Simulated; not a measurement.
Reactions of C2H9AsSi, SMILES `[SiH3]CC[AsH2]`.

Calculated with an electronic-structure code (gas phase, PBE0-D4/def2-TZVP geometries, no zero-point term in ΔE). CCSD(T)/CBS is the MP2 limit (def2-TZVPP, def2-QZVPP) plus CCSD(T) − MP2 in def2-TZVPP, frozen cores. This one scheme is used for every species, atoms too. No spin–orbit coupling; open shells (•) take unrestricted orbitals. Spin–orbit coupling would lower the free atoms: a little for C, Si. For As outer-core shells are correlated without core-valence functions, so the limit isn't a true one: a few kJ/mol of doubt a bond, and 10 to 20 or more in all where bonds break to atoms. Scalar relativity is left out up to krypton. Each species was taken in one conformer, which may not be the lowest.

Order these by ΔE at CCSD(T)/CBS, lowest first. (Best estimate.)
A. `[SiH3]CC[AsH2]` → As• + 2 C• + 9 H• + Si•
B. `[SiH3]CC[AsH2]` → `C[As](C)[SiH3]`
C. `[SiH3]CC[AsH2]` → `[SiH3]C[AsH2]` + `[CH2]` (triplet)
D. `[SiH3]CC[AsH2]` + H₂O → `OC[AsH2]` + `C[SiH3]`
E. `[SiH3]CC[AsH2]` → `CC[AsH][SiH3]`
F. `[SiH3]CC[AsH2]` + CH₃NH₂ → `CNC[AsH2]` + `C[SiH3]`
G. `[SiH3]CC[AsH2]` + `N[SiH3]` → `[SiH3]N[AsH2]` + `CC[SiH3]`

B (-0.56 eV), E (-0.38 eV), G (+0.01 eV), F (+0.17 eV), D (+0.59 eV), C (+4.38 eV), A (+44.25 eV).

Largest T1 diagnostic: 0.012, for Si•.

Wall times of runs on species here (3 to 13 atoms): PBE0-D4/def2-TZVPP single point (13 runs), 0.2 to 5.5 s each; PBE0-D4/def2-TZVP vibrational analysis (11 runs), 0.8 s to 3.5 min each. They ran on 2 to 4 threads of various AMD EPYC, Arm Neoverse and Intel Xeon processors (where recorded). Some hosts were shared, and the program was a development build.
